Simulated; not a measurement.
Input (B3LYP-D3(BJ)/def2-TZVP):

Input:
```yaml
crystal:
  periodic: [false, false, false]
  atoms:
    - {symbol: C, position_ang: [-0.79820175, -0.85523957, 0.03419119]}
    - {symbol: C, position_ang: [-0.94784714, 0.59993903, -0.29231709]}
    - {symbol: C, position_ang: [0.27875459, 0.11381661, 0.41826779]}
    - {symbol: N, position_ang: [1.49678300, 0.06932651, -0.34034961]}
    - {symbol: H, position_ang: [-0.58256506, -1.52728798, -0.78076704]}
    - {symbol: H, position_ang: [-1.41339983, -1.27967669, 0.81270772]}
    - {symbol: H, position_ang: [-1.66683095, 1.18606407, 0.25933792]}
    - {symbol: H, position_ang: [-0.83119727, 0.89171185, -1.32370396]}
    - {symbol: H, position_ang: [0.36279086, 0.36066029, 1.47999105]}
    - {symbol: H, position_ang: [1.96354137, 0.97003317, -0.32932660]}
    - {symbol: H, position_ang: [2.13452859, -0.62283089, 0.03832442]}
basis:
  gaussian:
    orbitals: def2-TZVP
hamiltonian:
  xc: b3lyp
  dispersion: d3bj
relax: {f_tol: 0.002, max_steps: 150}
```

Output:

```
WARN dft: RAYON_NUM_THREADS=4 ignored (pool sized by the plan → 4); use --threads N
Functional definition: B3LYP
integrals: 0.07 GiB planned
1003 factors; their error is unknown
mean field: 0.71 GiB planned
mean field evaluation 1: about -4704.1884 eV, gradient 7.4e1 eV
mean field evaluation 2: about -4690.2939 eV, gradient 1.1e2 eV
mean field evaluation 4: about -4716.1483 eV, gradient 5.1e0 eV
mean field evaluation 8: about -4716.2044 eV, gradient 5.9e-2 eV
mean field evaluation 16: about -4716.1786 eV, gradient 1.5e-4 eV
mean field -4716.17860614 eV, -173.3163670350 hartree, gradient 1.7e-5 eV, S^2 0.000000; 0 other end points of the search recorded, 0 dependent functions left out
the calculation of the forces begins
reference -4716.17885287 eV, -173.3163761022 hartree; 16, 16 occupied and 150, 150 virtual orbitals, 1003 factors
relax step   1: F+E_penalty+E_count = -4716.48506207 eV  Δ(F+E_penalty+E_count) = +0.000e0 eV  max|allowed force component| = 1.880e-1 eV/Å  Δτ_max = 0.0000 Å  (28 SCF iters, accepted)
these checks for a lower state are left out or cut short: starts, cluster_reference, orbital_swaps, neighbouring_geometries, increment
integrals: 0.07 GiB planned
1003 factors; their error is unknown
mean field: 0.71 GiB planned
mean field -4716.18263499 eV, -173.3165150924 hartree, gradient 1.7e-5 eV, S^2 0.000000; 0 other end points of the search recorded, 0 dependent functions left out
the calculation of the forces begins
reference -4716.18288175 eV, -173.3165241606 hartree; 16, 16 occupied and 150, 150 virtual orbitals, 1003 factors
relax step   2: F+E_penalty+E_count = -4716.48893427 eV  Δ(F+E_penalty+E_count) = -3.872e-3 eV  max|allowed force component| = 1.150e-1 eV/Å  Δτ_max = 0.0134 Å  (31 SCF iters, accepted)
these checks for a lower state are left out or cut short: starts, cluster_reference, orbital_swaps, neighbouring_geometries, increment
integrals: 0.07 GiB planned
1003 factors; their error is unknown
mean field: 0.71 GiB planned
mean field evaluation 32: about -4716.1834 eV, gradient 1.7e-5 eV
mean field -4716.18339153 eV, -173.3165428949 hartree, gradient 1.7e-5 eV, S^2 0.000000; 0 other end points of the search recorded, 0 dependent functions left out
the calculation of the forces begins
reference -4716.18363828 eV, -173.3165519626 hartree; 16, 16 occupied and 150, 150 virtual orbitals, 1003 factors
relax step   3: F+E_penalty+E_count = -4716.48961191 eV  Δ(F+E_penalty+E_count) = -6.776e-4 eV  max|allowed force component| = 3.063e-2 eV/Å  Δτ_max = 0.0066 Å  (32 SCF iters, accepted)
these checks for a lower state are left out or cut short: starts, cluster_reference, orbital_swaps, neighbouring_geometries, increment
integrals: 0.07 GiB planned
1003 factors; their error is unknown
mean field: 0.71 GiB planned
mean field -4716.18339790 eV, -173.3165431289 hartree, gradient 1.7e-5 eV, S^2 0.000000; 0 other end points of the search recorded, 0 dependent functions left out
the calculation of the forces begins
reference -4716.18364460 eV, -173.3165521950 hartree; 16, 16 occupied and 150, 150 virtual orbitals, 1003 factors
relax step   4: F+E_penalty+E_count = -4716.48964313 eV  Δ(F+E_penalty+E_count) = -3.121e-5 eV  max|allowed force component| = 4.977e-3 eV/Å  Δτ_max = 0.0016 Å  (32 SCF iters, accepted)
these checks for a lower state are left out or cut short: starts, cluster_reference, orbital_swaps, neighbouring_geometries, increment
integrals: 0.07 GiB planned
1003 factors; their error is unknown
mean field: 0.71 GiB planned
mean field -4716.18339980 eV, -173.3165431988 hartree, gradient 1.7e-5 eV, S^2 0.000000; 0 other end points of the search recorded, 0 dependent functions left out
the calculation of the forces begins
reference -4716.18364650 eV, -173.3165522648 hartree; 16, 16 occupied and 150, 150 virtual orbitals, 1003 factors
relax step   5: F+E_penalty+E_count = -4716.48964450 eV  Δ(F+E_penalty+E_count) = -1.369e-6 eV  max|allowed force component| = 1.682e-3 eV/Å  Δτ_max = 0.0012 Å  (32 SCF iters, accepted)
integrals: 0.07 GiB planned
1003 factors; their error is unknown
mean field: 0.71 GiB planned
mean field evaluation 64: about -4716.1834 eV, gradient 5.6e-2 eV
mean field -4716.18339980 eV, -173.3165431988 hartree, gradient 1.7e-5 eV, S^2 0.000000; 1 other end points of the search recorded, 0 dependent functions left out
the calculation of the forces begins
reference -4716.18364650 eV, -173.3165522648 hartree; 16, 16 occupied and 150, 150 virtual orbitals, 1003 factors
Total energy: -4716.48989120 eV, -173.3278065498 hartree
Atom 0 at    -0.798756    -0.858656     0.036827 Å, force     0.000771     0.000051    -0.000217 eV/Å
Atom 1 at    -0.950390     0.603695    -0.292169 Å, force     0.000123     0.000577    -0.000520 eV/Å
Atom 2 at     0.277519     0.114930     0.418669 Å, force    -0.001682    -0.000049     0.000499 eV/Å
Atom 3 at     1.499053     0.070396    -0.342994 Å, force    -0.000884     0.000120     0.001004 eV/Å
Atom 4 at    -0.574076    -1.528570    -0.781471 Å, force    -0.000103    -0.000004    -0.000256 eV/Å
Atom 5 at    -1.414294    -1.278092     0.820924 Å, force     0.000404    -0.000060     0.000078 eV/Å
Atom 6 at    -1.669896     1.186761     0.266355 Å, force     0.000164     0.000331     0.000172 eV/Å
Atom 7 at    -0.825099     0.893201    -1.326281 Å, force    -0.000442    -0.000510    -0.000046 eV/Å
Atom 8 at     0.342754     0.359959     1.477527 Å, force     0.000133    -0.000230     0.000034 eV/Å
Atom 9 at     1.972176     0.966390    -0.329382 Å, force     0.000819    -0.000206    -0.000450 eV/Å
Atom 10 at     2.137364    -0.623498     0.028351 Å, force     0.000697    -0.000021    -0.000300 eV/Å
Dipole moment:     0.120438     0.063609     0.226989 e Å
```
